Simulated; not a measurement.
Species: Ac. Configuration: [Rn] 6d1 7s1 7d1 (not the ground configuration). Calculated with a radial shooting solver on a logarithmic mesh with Libxc functionals: Dirac Kohn-Sham, BLYP, spin-unpolarised, spherical densities, point nucleus; open shells fill j = l - 1/2 first. Some entries of the table are withheld. Estimate them.

orbital  occ.  eigenvalue (Ry)  <r> (bohr)  <1/r> (bohr^-1)
1s1/2       2        -7857.231         (1)            116.1
2s1/2       2        -1449.078     0.05940            29.12
2p1/2       2        -1395.518     0.04832              (2)
2p3/2       4        -1156.481     0.05814              (3)
3s1/2       2        -361.3965      0.1546            10.62
3p1/2       2        -337.1448         (4)              (5)
3p3/2       4        -282.5618         (6)              (7)
3d3/2       4        -243.8050      0.1410            8.552
3d5/2       6        -232.5505      0.1463            8.163
4s1/2       2        -89.90773      0.3374            4.541
4p1/2       2        -79.11133      0.3365            4.428
4p3/2       4        -65.12748      0.3724            3.784
4d3/2       4        -47.82836      0.3710            3.600
4d5/2       6        -45.23790      0.3820            3.464
4f5/2       6        -22.56669      0.3761            3.180
4f7/2       8        -21.91433      0.3817            3.129
5s1/2       2        -19.43301      0.7146            1.983
5p1/2       2        -15.37329      0.7478            1.869
5p3/2       4        -12.23254      0.8281            1.634
5d3/2       4              (8)      0.9452            1.402
5d5/2       6              (9)      0.9749            1.352
6s1/2       2         -3.17871       1.602           0.8259
6p1/2       2         -2.05450       1.807           0.7244
6p3/2       4         -1.55895       2.044           0.6293
7s1/2       1             (10)       4.076           0.3092
6d3/2       1         -0.36632       3.188           0.4007
6d5/2       0         -0.33397       3.334           0.3823
7d3/2       1         -0.04184       12.03           0.1019
7d5/2       0         -0.04006       12.33          0.09946

Answer. 
(1) 1s1/2 <r> (bohr): 0.01431
(2) 2p1/2 <1/r> (bohr^-1): 29.01
(3) 2p3/2 <1/r> (bohr^-1): 21.93
(4) 3p1/2 <r> (bohr): 0.1455
(5) 3p1/2 <1/r> (bohr^-1): 10.52
(6) 3p3/2 <r> (bohr): 0.1632
(7) 3p3/2 <1/r> (bohr^-1): 8.649
(8) 5d3/2 eigenvalue (Ry): -6.33196
(9) 5d5/2 eigenvalue (Ry): -5.87805
(10) 7s1/2 eigenvalue (Ry): -0.44796

Time and hardware: the run behind this took 0.31 s on one thread (processor not recorded).
